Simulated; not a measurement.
Pa77+, configuration [Ne] 3s2 3p1.5 4s0.5 (fractional occupations, a model configuration). All-electron calculation, Dirac Kohn-Sham, PBEsol, spin-unpolarised, spherical densities, finite nucleus; open shells fill j = l - 1/2 first; Fermi nuclear charge, rms radius 5.6995 fm. Program: a radial shooting solver on a logarithmic mesh with Libxc functionals.

Radial electron density D(r) = 4 pi r^2 rho(r):

r (bohr),D(r) (e/bohr)
0.0006953,13.18
0.0007777,15.39
0.0008769,18.12
0.0009808,21.06
0.001106,24.67
0.001237,28.51
0.001395,33.18
0.00156,38.09
0.001759,43.98
0.001967,50.08
0.002218,57.26
0.002481,64.55
0.002797,72.91
0.003129,81.16
0.003528,90.30
0.003946,98.94
0.004449,108.0
0.004976,116.1
0.00561,123.9
0.006275,130.0
0.007075,134.9
0.007914,137.7
0.008923,138.5
0.009981,137.1
0.01125,133.6
0.01259,128.9
0.01419,123.2
0.01587,118.1
0.0179,114.1
0.02002,112.9
0.02257,115.1
0.02525,120.4
0.02846,129.0
0.03184,138.0
0.0359,146.1
0.04015,149.8
0.04527,147.2
0.05063,137.6
0.05709,120.6
0.06386,100.8
0.072,79.60
0.08053,63.10
0.0908,51.11
0.1016,44.93
0.1145,41.24
0.1281,37.72
0.1444,31.93
0.1615,24.76
0.1821,16.89
0.2037,10.99
0.2297,6.916
0.2569,4.738
0.2896,3.232
0.324,2.096
0.3653,1.108
0.4086,0.4947
0.4606,0.1600
0.5152,0.04238
0.5809,0.007378
0.6498,0.001033

D(r) has 2 maxima, at r = 0.00878, 0.0408 bohr, and minima at 0.0199 bohr, inside which lie 2.18 electrons.

The calculation behind this needed 0.05 s on one thread of AMD EPYC 7R43. The host was shared with other jobs, which can slow a run.
